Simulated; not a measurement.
Program: an electronic-structure code.

The input (input.yaml):

```yaml
crystal:
  periodic: [false, false, false]
  atoms:
    - { symbol: C, position_ang: [-0.518169, 0.729883, -0.087159] }
    - { symbol: S, position_ang: [0.979444, 0.433563, 0.942952] }
    - { symbol: Si, position_ang: [1.605652, -1.598297, 0.528221] }
    - { symbol: F, position_ang: [0.432915, -2.038651, -0.578117] }
    - { symbol: H, position_ang: [-1.31372, 0.025867, 0.181265] }
    - { symbol: H, position_ang: [-0.846337, 1.755426, 0.118295] }
    - { symbol: H, position_ang: [-0.278585, 0.624208, -1.151158] }
basis:
  gaussian: { orbitals: def2-SVPD }
hamiltonian:
  xc: b3lyp
neb:
  order_check: false
  images: 7
  f_tol: 0.03
  max_iterations: 8
  final_atoms:
    - { symbol: C, position_ang: [-1.00334574, 0.82050905, 0.57259195] }
    - { symbol: S, position_ang: [0.63047054, 0.85696873, 0.60669835] }
    - { symbol: Si, position_ang: [1.42076904, -1.16816332, -0.15491518] }
    - { symbol: F, position_ang: [0.00362029, -1.70494283, -0.88902708] }
    - { symbol: H, position_ang: [-1.56476337, 1.56467438, 1.13980063] }
    - { symbol: H, position_ang: [-1.54173606, 0.05239848, 0.01099714] }
  initial_path: idpp
```

Launched with:

```bash
$ dft run input.yaml --threads 2 --pin off --max-ram 3072MiB --backend cpu --events-out ev --progress --plain --runs-dir out
```

Does this input run?

The input was rejected before any iteration.

```
Error: invalid value for `neb.final_atoms`: lists 6 atoms but crystal.atoms has 7 — the final endpoint must contain the same atoms in the same order
```

Time and hardware: the B3LYP/def2-SVPD path search behind this (7 atoms in its input) lasted 0.02 s of wall time on 2 threads of Intel Xeon 6975P-C (Granite Rapids). The host was shared with other jobs. The program was a development build.
